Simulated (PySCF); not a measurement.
**HOMO energy and vertical ionisation energy**

ωB97X-D3(BJ)/ma-def2-TZVP single points (PySCF) on relaxed neutral molecules. The ionisation energy is the difference of two SCF energies at the neutral's structure.

| molecule | −ε(HOMO) / eV | vertical ionisation energy / eV |
| --- | --- | --- |
| `[PH2][GeH2][Cl]` (ClGeH4P) | 10.26 | 10.20 |
| `[SiH3]C#C[SiH3]` (C2H6Si2) | 10.58 | ? |
| chlorine molecule, `ClCl` (Cl2) | 11.34 | 11.77 |
| dichlorosilane, `Cl[SiH2]Cl` (Cl2H2Si) | 11.64 | 11.81 |
| trichlorogallium, `[Cl][Ga]([Cl])[Cl]` (Cl3Ga) | 12.02 | 12.19 |
| hydrogen chloride, `Cl` (HCl) | 12.09 | 12.83 |
| chlorine fluoride, `FCl` (ClF) | 12.16 | 12.89 |
| germanium tetrachloride, `[Cl][Ge]([Cl])([Cl])[Cl]` (Cl4Ge) | 12.22 | 12.30 |

Q: Fit a straight line to the complete rows and predict the ionisation energy of `[SiH3]C#C[SiH3]` (C2H6Si2).

A: IE = -2.445 + 1.237·(−ε) (7 points, rms 0.25 eV, correlation 0.955). At 10.58 this gives 10.64 eV; the calculation itself gave 10.39 eV, so the fit is off by 0.25. One far point carries much of this line.

(`[SiH3]C#C[SiH3]` (C2H6Si2)) Run with `OMP_NUM_THREADS=1 python redox_run.py task.json out` on 1 thread of Intel Xeon Platinum 8259CL @ 2.50GHz, a shared host. Structures, frequencies and single points: 10 min of wall time.
